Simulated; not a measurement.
`C[CH]([AlH2])[SiH2]F` + H₂ → `F[SiH2][CH2][AlH2]` + CH₄ at 700 K and 1 bar (hydrogenolysis of a C–C bond).

Isolated molecules relaxed with PBE0-D4/def2-TZVP; ΔE leaves out vibrations. CBS: MP2 limit from def2 TZ/QZ plus the TZ coupled-cluster correction, frozen cores. This one scheme is used for every species. Each species was taken in one conformer, which may not be the lowest. Close contacts that the SMILES don't draw, and that count in the energies: F···Al 2.07 Å in `C[CH]([AlH2])[SiH2]F`.

| species | CCSD(T)/CBS energy (Eh) | H − E (kJ/mol) | S (J/(mol·K)) |
| --- | --- | --- | --- |
| `C[CH]([AlH2])[SiH2]F` | -711.86618 | 327.3 | 505.6 |
| H₂ | -1.17544 | 46.8 | 155.3 |
| `F[SiH2][CH2][AlH2]` | -672.60811 | 235.0 | 468.5 |
| CH₄ | -40.46206 | 145.9 | 224.0 |

H − E and S are ideal-gas, rigid-rotor, harmonic terms from PBE0-D4/def2-TZVP, for one conformer and one mirror image of each species. For small species the MP2-based limit differs from directly extrapolated CCSD(T) by up to some mEh (0.8 for H₂); such offsets cancel only in part. 1 Eh = 2625.50 kJ/mol, R = 8.31446 J/(mol·K).

Task: By hand: ΔE, ΔH, ΔS and ΔG.

Result: ΔE = (-672.60811) + (-40.46206) − (-711.86618) − (-1.17544) = -0.02855 Eh = -75.0 kJ/mol. Δ(H − E) = 235.0 + 145.9 − 327.3 − 46.8 = 6.8, so ΔH = -68.2 kJ/mol. ΔS = 468.5 + 224.0 − 505.6 − 155.3 = 31.6 J/(mol·K). ΔG = -68.2 − 700 × (31.6)/1000 = -90.3 kJ/mol.

Task: By hand: the equilibrium constant, and the temperature at which ΔG would vanish if ΔH and ΔS stayed fixed.

Result: log₁₀ K = −ΔG/(RT ln 10) = 6.7. ΔH and −TΔS have one sign here, so there is no such temperature.

ΔH outweighs TΔS. A doubt of 5 kJ/mol in ΔE shifts log₁₀ K by 0.4 here. Other conformers and mirror images would add mixing entropy, several J/(mol·K) or more a flexible species. Modes under 60 cm⁻¹, often nearly free rotors, make the harmonic entropy too high. These are equilibria of isolated gas molecules and say nothing of rates. Largest T1 diagnostic: 0.011 (customary marks: 0.02 for closed shells, 0.045 for open ones).

Wall-clock times of runs on species here (2 to 13 atoms): PBE0-D4/def2-TZVP relaxation (4 runs), 0.15 to 46 s each; PBE0-D4/def2-TZVP vibrational analysis (4 runs), 0.15 s to 2.9 min each. They ran on 2 to 4 threads of Arm Neoverse V1 (where recorded). Some hosts were shared with other jobs. The program was a development build.
